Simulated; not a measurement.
The rutherfordium ion Rf2+, 102 electrons, occupied as [Rn] 5f14 7s2 (the NIST ground configuration). All-electron calculation, Dirac Kohn-Sham, PBE, spin-unpolarised, spherical densities, finite nucleus; Fermi nuclear charge, rms radius 5.95 fm (estimated from 0.836 A^(1/3) + 0.57 fm). Program: a radial shooting solver on a logarithmic mesh with Libxc functionals. Some entries of the table are withheld. Estimate them.

orbital  occ.  eigenvalue (eV)  <1/r> (bohr^-1)  <r^2> (bohr^2)
1s1/2       2        -157139.6            155.8       0.0001814
2s1/2       2        -30843.54            40.68        0.002613
2p1/2       2        -29934.19            40.87        0.001736
2p3/2       4        -22742.61            26.31        0.002888
3s1/2       2        -8092.590            14.53         0.01705
3p1/2       2        -7661.043            14.48         0.01506
3p3/2       4        -5952.001            10.61         0.02105
3d3/2       4              (1)            10.51         0.01555
3d5/2       6              (2)            9.848         0.01710
4s1/2       2        -2218.074            6.222         0.07726
4p1/2       2        -2013.236            6.125         0.07571
4p3/2       4        -1541.219            4.803          0.1007
4d3/2       4        -1219.653            4.632         0.09710
4d5/2       6        -1137.976            4.396          0.1045
4f5/2       6        -714.3670            4.168         0.09257
4f7/2       8        -691.1602            4.080         0.09593
5s1/2       2        -538.9476            2.844          0.3097
5p1/2       2        -451.8632            2.735          0.3268
5p3/2       4        -325.4472            2.222          0.4351
5d3/2       4        -198.2975            2.006          0.5147
5d5/2       6        -179.8401            1.908          0.5578
6s1/2       2         -95.3288            1.193           1.457
6p1/2       2         -68.1052            1.072           1.767
6p3/2       4         -47.3174           0.8533           2.581
5f5/2       6              (3)            1.430           1.024
5f7/2       8              (4)            1.388           1.092
7s1/2       2         -20.2742           0.4463           8.959

Answer. 
(1) 3d3/2 eigenvalue (eV): -5275.025
(2) 3d5/2 eigenvalue (eV): -4957.546
(3) 5f5/2 eigenvalue (eV): -37.5431
(4) 5f7/2 eigenvalue (eV): -34.5474

Time and hardware: the run behind this took 0.21 s of wall time on one thread (processor not recorded).
